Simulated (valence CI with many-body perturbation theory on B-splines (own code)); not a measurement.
# Questions on Ts¹²⁺

Calculated by relativistic CI+MBPT: five valence electrons over a frozen Dirac-Fock core [Rn] 5f14, radial functions for each j: 7 s, 7 p, 8 d, 6 f, 4 g, 1 h, with the one-electron correlation potential Σ1, the two-electron term Σ2, the three-electron term Σ3, Breit, model QED; selected CI, second order for the rest, scaled by the run's own slope (own B-spline code, finite nucleus).

No measured spectrum was set against this ion. As an estimate, terms of the open shell hold to 2 to 4 % of their energy, and close levels can change places. Among the levels kept, up to 1200 cm⁻¹ of a level comes from second order outside the variational space, and about a tenth of that is noise between levels of different J, which matters for small intervals. Excitations out of the core, of the other parity, are not computed and may begin above about 47.8 eV (a cautious bound); beyond it only levels of the ground parity were kept, without lifetimes. The start configuration was taken from a lighter ion of the sequence.

Levels are named by their leading jj configuration (3d3/2^4 stands for four electrons in 3d with j = 3/2), which in mixed levels can hold well under half, so a name can repeat and another be missing.

Rates and lifetimes use the calculated energies. Strong lines usually hold to 10 to 20 %, long lifetimes can be off by a factor of two.

Question: What is the ground level?

Answer: (6d3/2^4 6d5/2) J=5/2, composition 26 % 6d5 4P + 23 % 6d5 2D + 16 % 6d5 2F, g = 1.326.

Question: Among levels below 47.763 eV, which E1 lines absorb most strongly from the ground level?

Answer: to (6d3/2^3 6d5/2 7p1/2) J=3/2 at 26.28 nm, f = 0.108; to (6d3/2^3 6d5/2 7p1/2) J=7/2 at 26.50 nm, f = 0.0386; to (6d3/2^3 6d5/2 7p1/2) J=3/2 at 27.52 nm, f = 0.0210.

Question: Name the longest-lived excited levels whose lifetime is computed, and their main decay.

Answer: (6d3/2^3 6d5/2^2) J=9/2 at 8.696 eV lives 67.3 ms, mostly by E2 to (6d3/2^4 6d5/2) J=5/2; (6d3/2^3 6d5/2^2) J=1/2 at 9.282 eV lives 26.4 ms, mostly by M1 to (6d3/2^3 6d5/2^2) J=3/2; (6d3/2^3 6d5/2^2) J=7/2 at 9.764 eV lives 10.6 ms, mostly by M1 to (6d3/2^4 6d5/2) J=5/2. The lifetime of (6d3/2^3 6d5/2^2) J=11/2 is too uncertain to give, and may be longer.

Question: What is the ionisation energy?

Answer: 201.61 eV.

Question: Where does the other parity begin?

Answer: At (6d3/2^4 7p1/2) J=1/2, 38.028 eV.

Run time: the calculation behind this took 23 min on one thread of Intel Xeon at 2.3 GHz. The host was shared with other jobs, which can slow a run.
